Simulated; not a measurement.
`C[Se]CC#N` + `[F][GaH2]` → `C[Se][GaH][F]` + `CC#N`  (formal exchange of groups at the Se–C bond)

Calculated with an electronic-structure code (gas phase, PBE0-D4/def2-TZVP geometries, no zero-point term in ΔE). CCSD(T)/CBS adds triple-zeta CCSD(T) − MP2 to the extrapolated MP2 energy (def2 sets, frozen cores). This one scheme is used for every species. Functionals use def2-TZVPP. B3LYP here is the variant with VWN-RPA as its local correlation; programs differ in this. For Ga, Se outer-core shells are correlated without core-valence functions, which leaves a few kJ/mol of doubt a bond. Scalar relativity is left out up to krypton. Each species was taken in one conformer, which may not be the lowest.

```tsv
level	ΔE (kJ/mol)	difference from CCSD(T)/CBS
r2SCAN-D4	-162.2	-3.2
PBE0-D4	-159.5	-0.5
B3LYP-D4	-157.4	1.6
ωB97X-V	-153.6	5.4
ωB97M-V	-154.4	4.6
B2PLYP	-158.8	0.2
r2SCAN	-162.9	-3.9
PBE0	-161.2	-2.2
B3LYP	-160.4	-1.4
MP2/def2-TZVPP	-154.0	5.0
SCS-MP2/def2-TZVPP	-151.6	7.4
CCSD/def2-TZVPP	-156.0	3.0
CCSD(T)/def2-TZVPP	-154.7	4.3
MP2/def2-QZVPP	-155.7	3.3
SCS-MP2/def2-QZVPP	-153.0	6.0
CCSD/CBS(def2)	-160.3	-1.3
CCSD(T)/CBS	-159.0	0
```

Largest T1 diagnostic among the species: 0.014.

From PBE to PBE0 (25 % exact exchange), in def2-TZVPP and without D4, ΔE moves by −3.3 kJ/mol. In def2-TZVPP, CCSD(T) changes the Hartree–Fock value by +11.6 kJ/mol (the triples alone add +1.3 kJ/mol) and MP2 changes it by +12.3 kJ/mol.

CCSD(T)/CBS has its own doubt, a few kJ/mol and more with outer-core shells, so smaller differences from it don't rank the levels.

Wall-clock times of runs on species here (4 to 10 atoms): PBE0-D4/def2-TZVPP single point (4 runs), 0.55 to 5 s each; B97M-V/def2-TZVPP single point (3 runs), 1.3 to 9.5 s each; PBE0-D4/def2-TZVP relaxation (4 runs), 2.1 s to 2 min each; CCSD(T)/def2-TZVPP single point (4 runs), 3.1 s to 4.2 min each. They ran on 2 to 4 threads of Arm Neoverse V1 or Intel Xeon Platinum 8488C (where recorded). Some hosts were shared with other jobs. The program was a development build.
